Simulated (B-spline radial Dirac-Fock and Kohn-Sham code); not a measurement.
## Th²⁷⁺: scattering cross sections and density moments

System: the Th²⁷⁺ ion, configuration [Kr] 4d10 4f14 5s2 5p1.

Level of theory: relativistic Hartree-Fock (Dirac-Fock) wave functions, averaged over the configuration; a radial B-spline solver.

```
Sum of ⟨r⟩                          : 16.51 bohr
Sum of ⟨r²⟩                         : 6.629 bohr²
Sum of ⟨1/r⟩                        : 728.96 per bohr
Langevin diamagnetic susceptibility : -5.25 × 10⁻⁶ cm³/mol
Lamb shielding (α²/3)Σ⟨1/r⟩         : 12940 ppm
```

Coherent scattering is the Thomson cross section weighted by f₀², without anomalous dispersion; incoherent scattering is Klein-Nishina weighted by S. The Lamb formula is the non-relativistic shielding expression. Electron correlation is left out. A dash stands where the photon energy is too low for the impulse approximation behind that column.

```tsv
hν (keV)	coherent (b)	incoherent (b)	incoherent per electron (b)
1	2627	–	–
10	1757	5.413	0.0859
17.4793	1068	10.08	0.160
20	915.7	11.41	0.181
30	551.7	15.67	0.249
100	89.73	23.85	0.379
200	26.92	22.70	0.360
1000	1.323	13.09	0.208
```

Incoherent scattering overtakes coherent scattering between 200 and 1000 keV.

Values without a named source are computed, but for edge energies of neutral atoms, which are taken from tables.
